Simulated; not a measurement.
Gas-phase electronic energies from the program, PBE0-D4/def2-TZVP geometries. CBS: MP2 limit from def2 TZ/QZ plus the TZ coupled-cluster correction, frozen cores. This one scheme is used for every species. Functionals use def2-TZVPP. For Ge, Se outer-core shells are correlated without core-valence functions, which leaves a few kJ/mol of doubt a bond. Scalar relativity is left out up to krypton. One conformer a species, not always the lowest.

Reaction (ligand exchange at a Ge–Se bond): `[CH3][GeH]([OH])[SeH]` + NH₃ → `[CH3][GeH]([NH2])[OH]` + H₂Se

```csv
level,ΔE (kcal/mol)
ωB97M-V,13.0
HF/def2-QZVPP,11.5
MP2/def2-QZVPP,13.9
MP2/CBS(def2),14.3
```

(1) What does CCSD(T)/CBS give? (Estimate.)

Largest T1 diagnostic among the species: 0.011.

## Answers

(1) The program gave: +13.2 kcal/mol. The listed levels differ from it by -0.2, -1.7, 0.7, 1.1 kcal/mol.

The D4 term adds +0.8 kcal/mol with B3LYP and +0.4 kcal/mol with PBE0; it sums over pairs of atoms, weighted by their polarisabilities, and B3LYP, whose exchange is more repulsive, gets the larger term.

B3LYP here is the variant with VWN-RPA as its local correlation; programs differ in this.

CCSD(T)/CBS has its own doubt, a few kJ/mol and more with outer-core shells, so smaller differences from it don't rank the levels.

Wall-clock times of runs on species here (3 to 11 atoms): PBE0-D4/def2-TZVPP single point (4 runs), 0.46 to 4 s each; CCSD(T)/def2-TZVPP single point (4 runs), 1.4 s to 4.4 min each. They ran on 2 to 4 threads of various AMD EPYC, Arm Neoverse and Intel Xeon processors. The hosts were shared, and the program was a development build.
